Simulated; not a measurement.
C₂Cl₂F₆Ge (`F[C](F)(F)[Ge]([Cl])([Cl])[C](F)(F)F`). Charge 0, multiplicity 1. The structure was optimised at the PBE0-D4/def2-TZVP level.

```xyz
11

F    -2.158    0.519    0.683
C    -1.490    0.692   -0.460
F    -1.112    1.971   -0.527
F    -2.326    0.454   -1.469
Ge    0.114   -0.525   -0.534
Cl   -0.554   -2.531   -0.403
Cl    1.141   -0.179   -2.354
C     1.376   -0.167    0.994
F     2.437   -0.970    0.945
F     0.763   -0.361    2.165
F     1.809    1.096    0.960
```

Question: What is the dipole moment at PBE/def2-TZVPP? (Best estimate.)

Answer: the program gave: 0.19 D, with components (0.03, -0.13, -0.13) D in this frame, pointing from negative to positive charge.

Question: And with r2SCAN, B3LYP, ωB97M-V? (Best estimate.)

Answer: the program gave: r2SCAN 0.25 D, B3LYP 0.43 D, ωB97M-V 0.47 D.

Question: Give the Mulliken charges with PBE, ωB97M-V, B3LYP in def2-TZVPP. (Estimate.)

Answer: the program gave:
| atom | PBE | ωB97M-V | B3LYP |
| --- | --- | --- | --- |
| F1 | -0.11 | -0.14 | -0.16 |
| C2 | 0.34 | 0.41 | 0.45 |
| F3 | -0.11 | -0.14 | -0.16 |
| F4 | -0.11 | -0.14 | -0.15 |
| Ge5 | 0.41 | 0.42 | 0.48 |
| Cl6 | -0.22 | -0.19 | -0.23 |
| Cl7 | -0.22 | -0.19 | -0.23 |
| C8 | 0.34 | 0.41 | 0.45 |
| F9 | -0.11 | -0.14 | -0.15 |
| F10 | -0.11 | -0.14 | -0.16 |
| F11 | -0.11 | -0.14 | -0.16 |

B3LYP here is the variant with VWN-RPA as its local correlation; programs differ in this.

Wall-clock times of runs on this molecule (11 atoms): PBE0-D4/def2-TZVPP single point, 2.2 s; B97M-V/def2-TZVPP single point, 2.5 s; wB97M-V/def2-TZVPP single point, 7 s; PBE0-D4/def2-TZVP relaxation, 16 s; PBE0-D4/def2-TZVP vibrational analysis, 80 s. They ran on one NVIDIA H100 GPU, with 4 threads of AMD EPYC 7R13. The hosts and some GPUs were shared with other jobs. The program was a development build.
